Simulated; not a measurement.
Two isomers of CH3BBrFO: A = `BOC(F)Br`, B = `COB(F)Br`.

Isolated molecules relaxed with PBE0-D4/def2-TZVP; ΔE leaves out vibrations. CCSD(T)/CBS adds triple-zeta CCSD(T) − MP2 to the extrapolated MP2 energy (def2 sets, frozen cores). DFT in def2-TZVPP. B3LYP here is the variant with VWN-RPA as its local correlation; programs differ in this. For Br outer-core shells are correlated without core-valence functions, which leaves a few kJ/mol of doubt a bond. Scalar relativity is left out up to krypton. One conformer a species, not always the lowest.

A:

```xyz
8

B     1.213    0.687    0.200
O     0.441   -0.121   -0.569
C    -0.857   -0.390   -0.236
F    -1.624   -0.182   -1.315
Br   -1.035   -2.253    0.308
H     0.748    1.183    1.186
H     2.332    0.858   -0.170
H    -1.218    0.216    0.596
```

B:

```xyz
8

C     0.001   -1.115    0.161
O    -0.711    0.105    0.227
B    -0.258    1.312   -0.102
F    -1.069    2.344    0.019
Br    1.527    1.662   -0.751
H    -0.087   -1.611    1.128
H    -0.456   -1.744   -0.605
H     1.053   -0.954   -0.077
```

Q: Which is lower in electronic energy at CCSD(T)/CBS, and by how much? (Estimate.)

A: The calculation gave: B, by 332.7 kJ/mol.

Q: Give E(B) − E(A) in kJ/mol with B2PLYP, CCSD(T)/def2-TZVPP, BLYP-D4, HF/def2-TZVPP, B3LYP-D4, CCSD/def2-TZVPP, ωB97M-V. (An estimate is asked.)

A: The calculation gave: B2PLYP -329.2, CCSD(T)/def2-TZVPP -329.5, BLYP-D4 -315.0, HF/def2-TZVPP -334.8, B3LYP-D4 -324.3, CCSD/def2-TZVPP -332.3, ωB97M-V -327.1. None reverses the order clearly.

Largest T1 diagnostic: 0.012.

From r2SCAN to r2SCAN0 (25 % exact exchange), in def2-TZVPP and without D4, E(B) − E(A) moves by −6.6 kJ/mol. At CCSD(T), def2-SVP lies −12.4 kJ/mol from the extrapolated value and def2-TZVPP +3.1 kJ/mol.

Wall-clock times of runs on species here (8 atoms): BLYP-D4/def2-TZVPP single point (2 runs), 1.5 to 1.6 s each; B3LYP-D4/def2-TZVPP single point (2 runs), 3.2 to 3.5 s each; CCSD(T)/def2-SVP single point (2 runs), 5 to 6.5 s each; wB97M-V/def2-TZVPP single point (2 runs), 8 to 10 s each; PBE0-D4/def2-TZVP relaxation (2 runs), 25 to 29 s each; CCSD(T)/def2-TZVPP single point (2 runs), 1.9 to 2.3 min each. They ran on 4 threads of Arm Neoverse V1 or Arm Neoverse V2. The hosts were shared, so the times are rough. The program was a development build.
